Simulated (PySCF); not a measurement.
BClH5N, neutral, multiplicity 1. Atoms are numbered in the order given.

```xyz
8

B      0.8141    -0.4313     0.0000
H      1.4325    -0.5810     1.0162
H      1.4325    -0.5810    -1.0162
Cl    -0.1563     1.1689     0.0000
N     -0.3494    -1.5824     0.0000
H     -0.9419    -1.4797    -0.8209
H      0.0522    -2.5173     0.0000
H     -0.9419    -1.4797     0.8209
```

Geometry: B3LYP-D3(BJ)/def2-TZVP.

All values below come from B3LYP/def2-TZVPD (PySCF).

Mulliken values depend strongly on the basis, most of all with diffuse functions as here. ESP charges are fitted to the potential on shells at 1.4 to 2.0 van der Waals radii. Atomic charges (e):

```tsv
atom	ESP fit	meta-Löwdin	Mulliken
B1	0.33	___	0.28
H2	-0.15	-0.02	-0.11
H3	-0.15	-0.02	-0.11
Cl4	-0.36	-0.27	-0.40
N5	-0.72	___	-0.49
H6	0.35	___	0.28
H7	0.36	___	0.27
H8	0.35	___	0.28
```

### Question
Some entries are withheld; supply them. (Estimate from the structure and the level; the computed values follow.)

### Answer

- B1, meta-Löwdin: -0.18
- N5, meta-Löwdin: -0.31
- H6, meta-Löwdin: 0.27
- H7, meta-Löwdin: 0.27
- H8, meta-Löwdin: 0.27
